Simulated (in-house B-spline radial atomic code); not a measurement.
The numbers below are computed, except where a source is named.
C6 from the polarisability at imaginary frequency: No²⁺

wB97X linear response of the closed shell [Rn] 5f14, from a B-spline radial code for spherical atoms; scalar-relativistic (spin-free one-electron X2C), finite nucleus, no spin-orbit coupling; shells from n = 4 respond.

The dispersion coefficient of two like species is C6 = (3/π) ∫ α(iu)² du from 0 to ∞.

| u (hartree) | α(iu) (bohr³) |
| --- | --- |
| 0 | 8.569 |
| 0.156 | 8.102 |
| 0.364 | 6.948 |
| 0.624 | 5.762 |
| 1.04 | 4.38 |
| 1.56 | 3.208 |
| 2.34 | 2.158 |
| 3.64 | 1.287 |
| 5.2 | 0.801 |
| 7.79 | 0.4425 |
| 13 | 0.1959 |
| 26 | 0.06276 |

Question: Fit one oscillator, α(iu) = α(0)/(1 + u²/ω²), through u = 1.04 and estimate C6.

Answer: From α(0)/α(iu) − 1 = 8.569/4.38 − 1 = 0.9564, ω = u/√0.9564 = 1.0634 hartree (28.9 eV). London's formula gives C6 = (3/4) α(0)² ω = 0.75 × 8.569² × 1.0634 = 58.56 hartree·bohr⁶, and the oscillator holds f = α(0) ω² = 9.69 electrons, of a sum of oscillator strengths of 81.1.

Question: How does that compare with the full integral?

Answer: The program's quadrature over all excitations gives C6 = 60.78, so the single oscillator is off by -3.6 %. At the last point the fit gives α = 0.0143 against 0.0628: higher excitations, and deeper shells where there are any, keep the true curve higher at large u.

The run behind this took 20 s on one thread of Arm Neoverse N1. The host was shared, so the time is rough.
